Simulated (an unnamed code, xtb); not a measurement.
One start relaxed at several levels (xtb for GFN2-xTB, else the unnamed code in def2-TZVP; correlated levels with the program's default frozen cores; the unnamed code runs restricted): BH2F, start shape: T-shaped, trans H/H.

```xyz
4

B      0.0195    -0.2723     0.2500
H      0.3928     0.5188     1.0828
H     -0.3537    -1.0635    -0.5828
F     -0.0586     0.8171    -0.7500
```
Charge 0, spin multiplicity 1.

Bonds are judged by distance (1.2 times the sum of covalent radii, 1.32 for bridging hydrogen, 1.5 where pieces are held stiffly; atoms across a flat four-ring of two O, N, S or halogen bridges, and doubly bridged s-block atoms, are not joined).

| level | first stationary point | lowering from it (kcal/mol) | final structure | point group | B–F bonds (Å) | B–H bonds (Å) | lowest mode (cm⁻¹) | rough cost (core-s, shared machine) |
|---|---|---|---|---|---|---|---|---|
| GFN2-xTB | minimum | 0.0 | same bonds, trigonal planar | C2v | 1.305 | 1.172 | 865 | - |
| HF | minimum | 0.0 | same bonds, trigonal planar | C2v | 1.306 | 1.190 | 1088 | 9 |
| r2SCAN | minimum | 0.0 | same bonds, trigonal planar | C2v | 1.320 | 1.197 | 1021 | 20 |
| MP2 | minimum | 0.0 | same bonds, trigonal planar | C2v | 1.325 | 1.192 | 1038 | 20 |
| CCSD(T) | minimum | 0.0 | same bonds, trigonal planar | C2v | 1.323 | 1.195 | 1031 | 100 |
